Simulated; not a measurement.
Reactions of `CC1=[C]([AlH2])N1`.

Program: an electronic-structure code. Geometries: PBE0-D4/def2-TZVP. ΔE: electronic, gas phase. CCSD(T)/CBS is the MP2 limit (def2-TZVPP, def2-QZVPP) plus CCSD(T) − MP2 in def2-TZVPP, frozen cores. This one scheme is used for every species, atoms too. DFT in def2-TZVPP. B3LYP here is the variant with VWN-RPA as its local correlation; programs differ in this. No spin–orbit coupling; open shells (•) take unrestricted orbitals. Spin–orbit coupling would lower the free atoms: a little for Al, C. For Ge outer-core shells are correlated without core-valence functions, so the limit isn't a true one: a few kJ/mol of doubt a bond, and 10 to 20 or more in all where bonds break to atoms. Scalar relativity is left out up to krypton. Each species was taken in one conformer, which may not be the lowest.

| reaction | CCSD(T)/CBS(def2) (kcal/mol) |
| --- | --- |
| `CC1=[C]([AlH2])N1` + `[OH][GeH3]` → `[AlH2][GeH3]` + `CC1=C(O)N1` | ? |
| `CC1=[C]([AlH2])N1` → Al• + 3 C• + 6 H• + N• | 950.7 |
| `CC1=[C]([AlH2])N1` + HCl → `[AlH2][Cl]` + `CC1=CN1` | -25.7 |
| `CC1=[C]([AlH2])N1` → `C=C1[CH2][AlH][NH]1` | -69.2 |

Question: Fill in the missing values. (Estimate.)

Answer: The calculation gave: `CC1=[C]([AlH2])N1` + `[OH][GeH3]` → `[AlH2][GeH3]` + `CC1=C(O)N1`: +28.5 kcal/mol.

Largest T1 diagnostic: 0.018, for Al•.

Wall-clock times of runs on species here (2 to 11 atoms): PBE0-D4/def2-TZVPP single point (8 runs), 0.2 to 11 s each; CCSD(T)/def2-TZVPP single point (8 runs), 0.25 s to 1.8 min each. They ran on 2 to 4 threads of various AMD EPYC, Arm Neoverse and Intel Xeon processors (where recorded). Some hosts were shared with other jobs. The program was a development build.
